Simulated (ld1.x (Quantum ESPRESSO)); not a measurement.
## Logarithmic derivatives: Pu (Z = 94), RRKJ

Pu, norm-conserving RRKJ (Kleinman–Bylander form), made with ld1.x (Quantum ESPRESSO) 7.5 (PBE, scalar-relativistic). Core [Xe] 4f14 5d10, reference 5f5 6s2 6p6 6d1 7s2 7p0. Waves: 6s (bound): rc 2.15 bohr; 6d (bound): rc 2.90 bohr; 5f (bound): rc 1.30 bohr; 6p (bound): rc 2.50 bohr. Local part: the p channel. Core correction: none.

Occupied shells without a wave of their own: 7s. They enter only through the test configuration that unscreens the potential.

The phase is arctan(r·u′/u) with u = r·R(r), unwrapped; energies in Ry, scanned from -6 to 5 Ry. A pole is an energy at which the radial function vanishes at the test radius. The pseudo phase is shifted by a multiple of π to meet the all-electron one at the reference energy, and phase errors are pseudo minus all-electron; the curves can meet again beyond the range given. Levels narrower than the energy grid can be missing from the lists of poles.

For each channel, where are the poles, and over which energies does the pseudopotential scatter like the atom?

| channel | radius (bohr) | reference energy (Ry) | poles, all-electron | poles, pseudo | unbroken range about the reference energy with phases within 0.05 rad | phase error 1 Ry above the reference energy (rad) |
| --- | --- | --- | --- | --- | --- | --- |
| s | 3.16 | -3.82 | -3.80, 1.84 | -3.79, 0.63, 4.21 | not even at the reference energy | -0.002 |
| p | 3.16 | -1.81 | -1.67, 3.49 | -1.66, 2.81 | -1.8 to 0.1 | -0.005 |
| d | 3.16 | -0.16 | 0.65 | 0.64 | below 2.1 | -0.002 |
| f | 3.16 | -0.38 | -0.32, 3.46 | -0.31, 3.55 | not even at the reference energy | -0.003 |

The potential misses its own reference levels by up to 1.5 eV, so it is not fit for use.

Phases in the p channel:

```tsv
E (Ry)	all-electron	pseudo
-6.00	1.433	1.433
-5.48	1.425	1.425
-4.96	1.416	1.416
-4.44	1.404	1.404
-3.92	1.389	1.389
-3.40	1.369	1.368
-2.88	1.334	1.333
-2.36	1.245	1.245
-1.84	-1.182	-1.144
-1.32	-1.723	-1.723
-0.80	-1.817	-1.823
-0.28	-1.922	-1.941
0.24	-2.135	-2.213
0.76	-2.846	-3.276
1.28	-4.057	-4.285
1.80	-4.440	-4.541
2.32	-4.579	-4.649
2.84	-4.652	-4.715
3.36	-4.702	-4.770
3.88	-4.741	-4.829
4.40	-4.778	-4.916
4.92	-4.820	-5.116
```

Time and hardware: the calculation behind this needed 17 s of wall time on one thread (processor not recorded).
